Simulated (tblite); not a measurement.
C₄H₁₀BSi (doublet state).
Bonds: B1–C2, C2–Si3, Si3–C4, C4–C5, C5–C6 (double). Hydrogens: H7, H8 on B1; H9, H10 on C2; H11, H12 on Si3; H13, H14 on C4; H15, H16 on C6.
Bond orders are those of one Lewis drawing.

Computed with GFN2-xTB (tblite), gas phase: L-BFGS steps from a force-field or distance-geometry start until the largest atomic force falls under 0.01 eV/Å.

Step 47: E = -448.3392 eV
```
atom  x, y, z in Å  |  force x, y, z in eV/Å
B1      2.7823    0.0726    0.8211    0.014  -0.064   0.114
C2      1.7163    0.8045   -0.0262    0.042  -0.001   0.024
Si3     0.3570   -0.5088   -0.3931    0.087   0.004  -0.106
C4     -0.9879   -0.4763    0.9862   -0.003   0.009   0.016
C5     -2.3384   -0.5145    0.4622   -0.059   0.050  -0.056
C6     -3.1459    0.1996   -0.2578   -0.030   0.050  -0.019
H7      3.7172   -0.4037    0.2907   -0.090   0.029   0.097
H8      2.6296   -0.0737    1.9797    0.064   0.060  -0.145
H9      1.2317    1.6450    0.4690    0.009  -0.029   0.006
H10     2.1002    1.1550   -0.9819   -0.070   0.007  -0.016
H11    -0.2585   -0.1948   -1.6890   -0.010   0.046   0.002
H12     0.9484   -1.8512   -0.4966   -0.080  -0.024   0.026
H13    -0.8223   -1.3203    1.6615    0.039  -0.024  -0.032
H14    -0.8998    0.4281    1.5958    0.109   0.030   0.083
H15    -2.8684    1.1485   -0.7377   -0.016  -0.172   0.030
H16    -4.1691   -0.1012   -0.4280   -0.007   0.030  -0.024
```

Step 48: E = -448.3416 eV
```
atom  x, y, z in Å  |  force x, y, z in eV/Å
B1      2.7810    0.0726    0.8216    0.004  -0.033   0.018
C2      1.7141    0.8040   -0.0228    0.021   0.000   0.013
Si3     0.3581   -0.5102   -0.3942    0.099  -0.019  -0.149
C4     -0.9866   -0.4758    0.9821    0.003   0.030   0.029
C5     -2.3370   -0.5114    0.4604   -0.051  -0.052  -0.002
C6     -3.1471    0.2008   -0.2565   -0.025  -0.019   0.009
H7      3.7069   -0.4134    0.2905   -0.032   0.007   0.052
H8      2.6391   -0.0628    1.9762    0.034   0.040   0.010
H9      1.2250    1.6400    0.4742    0.010  -0.003   0.022
H10     2.0942    1.1591   -0.9775   -0.051   0.008  -0.035
H11    -0.2529   -0.1958   -1.6935   -0.003   0.038   0.021
H12     0.9484   -1.8541   -0.4933   -0.085  -0.012   0.021
H13    -0.8200   -1.3169    1.6590    0.033  -0.060  -0.018
H14    -0.8962    0.4279    1.5909    0.109   0.062   0.097
H15    -2.8671    1.1438   -0.7305    0.015   0.012  -0.067
H16    -4.1674   -0.0989   -0.4306   -0.079   0.000  -0.021
```

Step 49: E = -448.3434 eV
```
atom  x, y, z in Å  |  force x, y, z in eV/Å
B1      2.7740    0.0693    0.8241   -0.020   0.004  -0.017
C2      1.7142    0.8062   -0.0245    0.016  -0.007   0.011
Si3     0.3585   -0.5067   -0.3985    0.062  -0.029  -0.123
C4     -0.9834   -0.4747    0.9834    0.008   0.034   0.025
C5     -2.3366   -0.5113    0.4676   -0.029  -0.043   0.009
C6     -3.1442    0.1985   -0.2549   -0.023  -0.030   0.008
H7      3.7009   -0.4151    0.2977    0.005  -0.014   0.029
H8      2.6248   -0.0699    1.9752    0.025   0.036   0.059
H9      1.2227    1.6417    0.4703    0.011   0.007   0.031
H10     2.0956    1.1610   -0.9786   -0.037   0.008  -0.033
H11    -0.2571   -0.1895   -1.6948    0.000   0.037   0.020
H12     0.9485   -1.8504   -0.4993   -0.085  -0.015   0.016
H13    -0.8117   -1.3155    1.6602    0.026  -0.052  -0.030
H14    -0.8907    0.4295    1.5920    0.102   0.047   0.084
H15    -2.8554    1.1322   -0.7425    0.000   0.004  -0.066
H16    -4.1677   -0.0963   -0.4215   -0.062   0.013  -0.021
```

**Question.** Estimate the geometry and energy of step 50. (The exact step hangs on the optimiser's Hessian estimate; all steps are aligned on step 49, rigid shifts and turns removed.)

**Answer.** E = -448.3500 eV, largest force 0.129 eV/Å
```
atom  x, y, z in Å  |  force x, y, z in eV/Å
B1      2.7468    0.0574    0.8362   -0.034   0.078  -0.042
C2      1.7219    0.8131   -0.0363   -0.070   0.004  -0.035
Si3     0.3579   -0.4870   -0.4160   -0.110  -0.045  -0.010
C4     -0.9700   -0.4682    0.9934    0.034   0.056   0.028
C5     -2.3371   -0.4996    0.5098    0.051   0.024   0.005
C6     -3.1350    0.1876   -0.2476    0.105  -0.074   0.006
H7      3.6968   -0.4060    0.3374    0.040  -0.051   0.016
H8      2.5446   -0.1157    1.9740    0.030   0.046   0.075
H9      1.2154    1.6520    0.4385    0.066   0.005   0.055
H10     2.1084    1.1570   -0.9932    0.027   0.014   0.023
H11    -0.2791   -0.1366   -1.6933    0.017   0.010   0.019
H12     0.9326   -1.8348   -0.5253   -0.075  -0.029  -0.025
H13    -0.7760   -1.3164    1.6578   -0.011  -0.023  -0.079
H14    -0.8580    0.4290    1.6141    0.063  -0.020   0.006
H15    -2.8084    1.0656   -0.8147   -0.077  -0.065  -0.023
H16    -4.1686   -0.0886   -0.3787   -0.055   0.068  -0.020
```

The energy changes by -0.0066 eV. The first-order estimate −F·Δx gives -0.0114 eV and the mean of the old and new forces, exact on a quadratic surface, -0.0062 eV. The step makes an angle of 78° with the force vector and moves no atom by more than 0.109 Å.

The cost below is that of the whole relaxation. On one thread, Arm Neoverse V2 (aarch64), shared host with 96 logical CPUs at a one-minute load of 56, this took 1.0 s wall.
